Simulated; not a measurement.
Reactions of BClH$_{4}$O$_{2}$Si, SMILES `OB(Cl)O[SiH3]`.

Gas-phase electronic energies from the program, PBE0-D4/def2-TZVP geometries. CCSD(T)/CBS adds triple-zeta CCSD(T) − MP2 to the extrapolated MP2 energy (def2 sets, frozen cores). This one scheme is used for every species. DFT in def2-TZVPP. B3LYP here is the variant with VWN-RPA as its local correlation; programs differ in this. Elements past krypton have def2 core potentials. For Br, I, Mg outer-core shells are correlated without core-valence functions, which leaves a few kJ/mol of doubt a bond. Scalar relativity is left out up to krypton. One conformer a species, not always the lowest.

```csv
reaction,CCSD(T)/CBS(def2) (kJ/mol)
`OB(Cl)O[SiH3]` + `[Br][Mg][Br]` → `OB(Br)O[SiH3]` + `[Cl][Mg][Br]`,?
`OB(Cl)O[SiH3]` + `C[SiH2]B(F)S` → `FB(S)[SiH2][SiH3]` + `COB(O)Cl`,176
`OB(Cl)O[SiH3]` + `F[CH2][AlH][I]` → `FCB(Cl)O[SiH3]` + `[OH][AlH][I]`,-40
`OB(Cl)O[SiH3]` + `N[SiH2]S` → `N[SiH2]S[SiH3]` + `OB(O)Cl`,24
`OB(Cl)O[SiH3]` + `C=CC[SiH](F)Cl` → `F[SiH](Cl)C[SiH3]` + `C=COB(O)Cl`,119
`OB(Cl)O[SiH3]` + `C[SiH](N)N` → `N[SiH](N)[SiH3]` + `COB(O)Cl`,?
`OB(Cl)O[SiH3]` + `CF` → `FCB(Cl)O[SiH3]` + H₂O,?
`OB(Cl)O[SiH3]` + `C[SiH](O)S` → `C[SiH](S)O[SiH3]` + `OB(O)Cl`,-15
`OB(Cl)O[SiH3]` + HBr → `[SiH3]OB(Cl)Br` + H₂O,52
`OB(Cl)O[SiH3]` + `COB(C)O` → `COB(C)O[SiH3]` + `OB(O)Cl`,1
```

Question: Fill in the missing values. (Best estimate.)

Answer: the program gave: `OB(Cl)O[SiH3]` + `[Br][Mg][Br]` → `OB(Br)O[SiH3]` + `[Cl][Mg][Br]`: +13.8 kJ/mol; `OB(Cl)O[SiH3]` + `C[SiH](N)N` → `N[SiH](N)[SiH3]` + `COB(O)Cl`: +197.7 kJ/mol; `OB(Cl)O[SiH3]` + `CF` → `FCB(Cl)O[SiH3]` + H₂O: +124.7 kJ/mol.

Largest T1 diagnostic: 0.015, for `FB(S)[SiH2][SiH3]`.

Wall times of runs on species here (2 to 15 atoms): PBE0-D4/def2-TZVPP single point (26 runs), 0.2 to 17 s each on 2 to 4 threads, plus one NVIDIA H100 GPU for 2 of the runs; CCSD(T)/def2-TZVPP single point (26 runs), 0.3 s to 6.6 min each on 2 to 4 threads, plus one NVIDIA H100 GPU for 4 of the runs. They ran on various AMD EPYC, Arm Neoverse and Intel Xeon processors (where recorded). Some hosts and some GPUs were shared, so the times are rough. The program was a development build.
